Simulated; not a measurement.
Consider the redistribution: `CNB[SiH2]C` + `CO[SiH](Cl)Cl` → `C[SiH2]BCl` + `CN[SiH](Cl)OC`.

Computed with an electronic-structure code on PBE0-D4/def2-TZVP structures; ΔE is electronic, products minus reactants. CBS: MP2 limit from def2 TZ/QZ plus the TZ coupled-cluster correction, frozen cores. Functionals use def2-TZVPP. B3LYP here is the variant with VWN-RPA as its local correlation; programs differ in this. One conformer a species, not always the lowest.

| level | ΔE (kcal/mol) | difference from CCSD(T)/CBS |
| --- | --- | --- |
| PBE-D4 | 24.2 | 1.3 |
| B3LYP-D4 | 23.1 | 0.2 |
| ωB97X-V | 22.7 | -0.2 |
| ωB97M-V | 23.2 | 0.3 |
| PBE | 24.3 | 1.4 |
| r2SCAN | 23.5 | 0.6 |
| MP2/def2-TZVPP | 23.2 | 0.3 |
| CCSD(T)/def2-TZVPP | 22.7 | -0.2 |
| MP2/def2-QZVPP | 23.3 | 0.4 |
| SCS-MP2/def2-QZVPP | 22.8 | -0.1 |
| CCSD(T)/CBS | 22.9 | 0 |

Largest T1 diagnostic among the species: 0.013.

In def2-TZVPP, CCSD(T) changes the Hartree–Fock value by +2.3 kcal/mol (the triples alone add +0.5 kcal/mol) and MP2 changes it by +2.8 kcal/mol.

CCSD(T)/CBS has its own doubt, a few kJ/mol and more with outer-core shells, so smaller differences from it don't rank the levels.

Wall times of runs on species here: PBE0-D4/def2-TZVP vibrational analysis (3 runs), 98 s to 2.9 min each. They ran on 2 to 4 threads of Arm Neoverse V1 or Intel Xeon Platinum 8581C. Shared hosts; development build.
